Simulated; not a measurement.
Exchange energies: the exact (Fock) value of the Kohn-Sham orbitals and density-functional approximations, in hartree. Species: Ge2+ [Ar] 3d10 4s2; No [Rn] 5f14 7s2. Method: non-relativistic Kohn-Sham, exchange-only B88, spin-polarised, spherical densities, point nucleus; computed with a radial shooting solver on a logarithmic mesh with Libxc functionals. Every spin shell is full or empty, so the densities are truly spherical. Functionals are evaluated on that one density, not self-consistently.

functional      Ge2+        No
exact       -76.8223  -511.660
LDA          -72.494   -494.49
PBE          -76.665   -510.20
revPBE       -76.825   -510.55
RPBE         -76.886   -510.69
PW91         -76.998   -512.07
WC           -76.190   -509.03
AM05         -72.883   -495.29
G96          -77.218   -514.32
EV93         -77.089   -508.97
revTPSS      -76.373   -507.34
SCAN         -77.111   -511.79

Run times: of two timed runs behind this, the shorter took 0.19 s of wall time and the longer 0.37 s, on one thread (processor not recorded).
